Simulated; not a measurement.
Reaction (formal exchange of groups at the Si–F bond): `F[Si]1(Cl)C[SiH2]1` + `CCc1ccccc1` → `C[Si]1(Cl)C[SiH2]1` + `FCc1ccccc1`

Computed with an electronic-structure code on PBE0-D4/def2-TZVP structures; ΔE is electronic, products minus reactants. CCSD(T)/CBS adds triple-zeta CCSD(T) − MP2 to the extrapolated MP2 energy (def2 sets, frozen cores). One conformer a species, not always the lowest. Close contacts that the SMILES don't draw, and that count in the energies: H···Si 1.62 Å in `C[Si]1(Cl)C[SiH2]1`.

```tsv
level	ΔE (kJ/mol)
MP2/def2-TZVPP	199.9
SCS-MP2/def2-TZVPP	198.9
MP2/def2-QZVPP	204.0
HF/CBS(def2)	208.1
```

Q: What does CCSD(T)/CBS give? (Best estimate.)

A: Computed: +192.9 kJ/mol. The listed levels differ from it by 7.0, 6.0, 11.1, 15.2 kJ/mol.

Largest T1 diagnostic among the species: 0.013.

The D4 term adds −3.1 kJ/mol with B3LYP and −1.5 kJ/mol with PBE0; it sums over pairs of atoms, weighted by their polarisabilities, and B3LYP, whose exchange is more repulsive, gets the larger term. In def2-TZVPP, CCSD(T) changes the Hartree–Fock value by −17.8 kJ/mol (the triples alone add −2.7 kJ/mol) and MP2 changes it by −5.2 kJ/mol.

B3LYP here is the variant with VWN-RPA as its local correlation; programs differ in this.

CCSD(T)/CBS has its own doubt, a few kJ/mol and more with outer-core shells, so smaller differences from it don't rank the levels.

Wall times of runs on species here (9 to 18 atoms): PBE0-D4/def2-TZVPP single point (4 runs), 2.8 to 12 s each on 3 to 4 threads, plus one NVIDIA H100 GPU for one of the runs; PBE0-D4/def2-TZVP vibrational analysis (2 runs), 2.1 to 10 min each on 4 threads. They ran on various AMD EPYC and Arm Neoverse processors (where recorded). Some hosts and some GPUs were shared, so the times are rough. The program was a development build.
